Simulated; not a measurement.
Species: C$_{6}$H$_{6}$N (charge 0, doublet). It need not be the lowest isomer of its formula. 
Structure (B3LYP-D3(BJ)/def2-TZVP minimum search):
```
C
H 1 1.0901
H 1 1.0931 2 107.49
C 1 1.5295 2 111.91 3 -120.26
C 4 1.3242 1 108.82 2 -133.03
C 4 1.4164 5 128.00 1 177.54
N 6 1.1530 5 157.66 4 -179.93
C 5 1.4823 4 117.05 6 177.11
H 8 1.0902 5 113.45 4 132.88
H 8 1.0941 9 107.29 5 -122.24
C 1 1.5512 2 112.52 3 124.14
H 11 1.0887 1 112.33 2 -97.50
H 11 1.0896 12 107.89 1 -120.66
```
Charge 0, spin multiplicity 2.

Total electronic energies in hartree. Correlated levels leave the core frozen unless marked. UHF or UKS for open shells. Spin-orbit coupling is left out. No relativistic terms. Basis-set limits of correlation are two-point, X^-3; Hartree-Fock from the larger set.

The UHF reference is spin-contaminated (<S^2> 0.37 over the pure value in the largest basis). 

```json
[
 {"level": "BLYP-D4/def2-TZVPD", "program": "unnamed code + dftd4", "energy (Eh)": "-286.89811"},
 {"level": "HSE06-D3(BJ)/def2-TZVPD", "program": "unnamed code + dftd3", "energy (Eh)": "-286.63308"},
 {"level": "wB97M-V/def2-TZVPD", "program": "unnamed code", "energy (Eh)": "-286.87125"},
 {"level": "B2PLYP/def2-TZVPD", "program": "unnamed code", "energy (Eh)": "(withheld)"},
 {"level": "RPA@PBE/cc-pVQZ", "program": "unnamed code", "energy (Eh)": "(withheld)"},
 {"level": "CCSD/6-31G*", "program": "unnamed code", "energy (Eh)": "-286.00057"},
 {"level": "CCSD(T)/STO-3G", "program": "unnamed code", "energy (Eh)": "-282.04895"},
 {"level": "CCSD(T)/6-31G*", "program": "unnamed code", "energy (Eh)": "-286.03883"},
 {"level": "CCSD(T)/CBS(cc-pVTZ,cc-pVQZ)", "program": "unnamed code", "energy (Eh)": "-286.4891"}
]
```

### Question
Some entries are withheld; supply them.

### Answer

- B2PLYP/def2-TZVPD, energy (Eh): -286.73524
- RPA@PBE/cc-pVQZ, energy (Eh): -287.02924
